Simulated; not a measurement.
`[CH3][AlH][BH]N` + `O=C(S)BF` → `NBBF` + `[CH3][AlH][C](=O)S`  (redistribution)

Isolated molecules relaxed with PBE0-D4/def2-TZVP; ΔE leaves out vibrations. CCSD(T)/CBS is the MP2 limit (def2-TZVPP, def2-QZVPP) plus CCSD(T) − MP2 in def2-TZVPP, frozen cores. Functionals use def2-TZVPP. B3LYP here is the variant with VWN-RPA as its local correlation; programs differ in this. One conformer a species, not always the lowest.

`[CH3][AlH][BH]N`:

```xyz
11

C    -0.901   -1.166   -1.797
Al   -0.659    0.094   -0.317
B     1.068    0.248    0.944
N     1.073    1.208    1.950
H    -1.800   -1.774   -1.646
H    -0.055   -1.843   -1.935
H    -1.057   -0.626   -2.739
H    -1.879    1.103   -0.035
H     2.060   -0.430    0.869
H     1.844    1.347    2.586
H     0.306    1.839    2.120
```

`O=C(S)BF`:

Cartesian coordinates in Å:
```
O -1.714 -0.475 -0.857
C -0.583 -0.339 -0.473
S 0.760 -1.279 -1.201
B -0.142 0.681 0.674
F -0.619 1.899 0.626
H 1.694 -0.863 -0.328
H 0.604 0.377 1.560
```

`NBBF`:

Cartesian coordinates in Å:
```
N 0.091 -0.716 -1.106
B -0.264 -0.515 0.220
B 0.086 1.017 0.902
F -0.193 1.294 2.169
H -0.065 -1.576 -1.606
H 0.536 -0.005 -1.665
H -0.791 -1.427 0.796
H 0.600 1.928 0.290
```

`[CH3][AlH][C](=O)S`:

```xyz
10

C     0.551   -0.863    1.195
Al    0.884   -0.042   -0.538
C    -0.601    1.010   -1.422
O    -0.468    1.548   -2.489
S    -2.200    1.145   -0.569
H     1.428   -1.396    1.570
H    -0.275   -1.581    1.145
H     0.273   -0.115    1.946
H     2.246   -0.124   -1.339
H    -1.837    0.418    0.500
```

| level | ΔE (kcal/mol) |
| --- | --- |
| B3LYP-D4 | -4.1 |
| PBE | -2.5 |
| r2SCAN | -3.1 |
| PBE0 | -2.4 |
| HF/def2-TZVPP | -3.2 |
| HF/def2-QZVPP | -3.3 |
| SCS-MP2/def2-QZVPP | -4.2 |
| CCSD/CBS(def2) | -4.1 |

(1) What does CCSD(T)/CBS give? (An estimate is asked.)

Largest T1 diagnostic among the species: 0.017.

Results:

(1) The calculation gave: -4.2 kcal/mol. The listed levels differ from it by 0.1, 1.7, 1.1, 1.8, 1.0, 0.9, 0.0, 0.1 kcal/mol.

CCSD(T)/CBS has its own doubt, a few kJ/mol and more with outer-core shells, so smaller differences from it don't rank the levels.

Wall-clock times of runs on species here (7 to 11 atoms): PBE0-D4/def2-TZVPP single point (4 runs), 1.5 to 6 s each on 2 to 4 threads; B3LYP-D4/def2-TZVPP single point (4 runs), 2.1 to 9.5 s each on 2 to 4 threads; MP2/def2-QZVPP single point (4 runs), 13 to 43 s each on 2 to 4 threads; PBE0-D4/def2-TZVP relaxation (4 runs), 28 s to 2.1 min each on 2 to 4 threads; CCSD(T)/def2-TZVPP single point (4 runs), 29 s to 11 min each on 2 to 4 threads; PBE0-D4/def2-TZVP vibrational analysis (3 runs), 87 s to 4.4 min each on 2 threads. They ran on various Arm Neoverse and Intel Xeon processors. The hosts were shared, and the program was a development build.
